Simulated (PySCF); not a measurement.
## Electron correlation in C (carbon, neutral)

[He] 2s2 2p1 3s1, high-spin 3P determinant (an excited configuration). Calculation: PySCF 2.14, in dyall-acv3z (15s9p4d2f, 76 functions); no relativity, point nucleus. Frozen: nothing; 6 electrons correlated; the 5 highest virtual orbitals of each spin left out.

```
  level  correlation energy (mhartree)
   CCSD                        -133.55
    (T)                          -2.58
CCSD(T)                        -136.13
```

Diagnostics: T1 = 0.013, D1 = 0.0408, largest double amplitude 0.124.

The outer electron is Rydberg-like, and this basis confines it to a smaller radius and binds it less than a complete one would.

Cost of the coupled-cluster step: of the order of 11 core-seconds, for 6 correlated electrons.
